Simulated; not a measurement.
Bk+, 96 electrons, occupied as [Rn] 5f7 6d2 7p1 (not the ground configuration). Method: Dirac Kohn-Sham, LDA (Slater exchange, Perdew-Wang correlation), spin-unpolarised, spherical densities, point nucleus; open shells are shared between the two j in proportion to 2j + 1; computed with a radial shooting solver on a logarithmic mesh with Libxc functionals.

Normalised radial functions P(r) = r R(r) (large component), r in bohr:

r	7p1/2
0.001371	0.0065
0.001903	0.0088
0.002642	0.0119
0.003638	0.0163
0.00505	0.0224
0.007011	0.0306
0.009733	0.0410
0.0134	0.0519
0.01861	0.0606
0.02583	0.0594
0.03557	0.0394
0.04938	-0.0058
0.06854	-0.0620
0.09515	-0.0836
0.131	-0.0253
0.1819	0.0849
0.2525	0.1054
0.3505	-0.0411
0.4827	-0.1687
0.6701	-0.0488
0.9303	0.2079
1.291	0.2458
1.778	-0.0282
2.469	-0.3974
3.427	-0.5733
4.72	-0.4716
6.552	-0.2288
9.095	-0.0581
12.63	-0.0064

7p1/2: eigenvalue -7.792 eV, 5 radial nodes at r = 0.0477, 0.142, 0.326, 0.713, 1.74 bohr, <r> = 4.04 bohr, 90 % of the charge inside 5.87 bohr.

Cost: the run behind this took 0.28 s on one thread (processor not recorded).
